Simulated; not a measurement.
The numbers below are computed, except where a source is named.
The dubnium ion Db+, configuration [Rn] 5f14 6d1.75 7s2 7d0.25 (fractional occupations, a model configuration).

Code: a radial shooting solver on a logarithmic mesh with Libxc functionals. Model: Dirac Kohn-Sham, PBE, spin-unpolarised, spherical densities, point nucleus; open shells fill j = l - 1/2 first.

Energy parts (hartree):
total: -39792.7230
kinetic: 53907.3101
electron-nucleus: -107527.4071
Hartree: 14445.5799
exchange-correlation: -618.2060

Orbitals (lengths in bohr, moments of r in powers of bohr; r(90%) holds 90 % of the orbital's charge):
| orbital | occ. | eigenvalue (hartree) | <r> | <1/r> | r(90%) |
|---|---|---|---|---|---|
| 1s1/2 | 2 | -5946.940 | 0.01100 | 162.0 | 0.0208 |
| 2s1/2 | 2 | -1171.969 | 0.04529 | 42.32 | 0.0727 |
| 2p1/2 | 2 | -1133.438 | 0.03589 | 42.04 | 0.0621 |
| 2p3/2 | 4 | -854.3810 | 0.04810 | 26.61 | 0.0784 |
| 3s1/2 | 2 | -308.0487 | 0.1191 | 15.02 | 0.177 |
| 3p1/2 | 2 | -290.8103 | 0.1111 | 14.85 | 0.169 |
| 3p3/2 | 4 | -224.3102 | 0.1328 | 10.74 | 0.199 |
| 3d3/2 | 4 | -199.0455 | 0.1136 | 10.65 | 0.177 |
| 3d5/2 | 6 | -186.8524 | 0.1197 | 9.960 | 0.185 |
| 4s1/2 | 2 | -84.70680 | 0.2564 | 6.408 | 0.367 |
| 4p1/2 | 2 | -76.70591 | 0.2530 | 6.273 | 0.367 |
| 4p3/2 | 4 | -58.26178 | 0.2937 | 4.872 | 0.424 |
| 4d3/2 | 4 | -46.22348 | 0.2862 | 4.702 | 0.423 |
| 4d5/2 | 6 | -43.06785 | 0.2974 | 4.459 | 0.438 |
| 4f5/2 | 6 | -27.21406 | 0.2782 | 4.232 | 0.425 |
| 4f7/2 | 8 | -26.31296 | 0.2835 | 4.141 | 0.433 |
| 5s1/2 | 2 | -20.56803 | 0.5151 | 2.928 | 0.726 |
| 5p1/2 | 2 | -17.18897 | 0.5283 | 2.806 | 0.750 |
| 5p3/2 | 4 | -12.20581 | 0.6120 | 2.263 | 0.869 |
| 5d3/2 | 4 | -7.40895 | 0.6600 | 2.048 | 0.956 |
| 5d5/2 | 6 | -6.68592 | 0.6873 | 1.947 | 0.996 |
| 5f5/2 | 6 | -1.27397 | 0.8877 | 1.485 | 1.38 |
| 5f7/2 | 8 | -1.15155 | 0.9141 | 1.442 | 1.43 |
| 6s1/2 | 2 | -3.43721 | 1.110 | 1.235 | 1.57 |
| 6p1/2 | 2 | -2.37199 | 1.218 | 1.109 | 1.75 |
| 6p3/2 | 4 | -1.53238 | 1.482 | 0.8743 | 2.14 |
| 6d3/2 | 1.75 | -0.45621 | 2.179 | 0.5883 | 3.34 |
| 6d5/2 | 0 | -0.40576 | 2.335 | 0.5466 | 3.59 |
| 7s1/2 | 2 | -0.52319 | 2.872 | 0.4407 | 4.14 |
| 7d3/2 | 0.25 | -0.10480 | 7.571 | 0.1652 | 11.1 |
| 7d5/2 | 0 | -0.10084 | 7.882 | 0.1591 | 11.5 |

The highest occupied level is 7d3/2 at -2.852 eV. The configuration is held as typed, so some empty levels lie below it. Summed over all electrons, <r^2> = 85.38 bohr^2, which gives a Langevin (diamagnetic) susceptibility term of -67.6 x 10^-6 cm^3/mol.

Cost: the calculation behind this took 0.28 s (wall time) on one thread (processor not recorded).
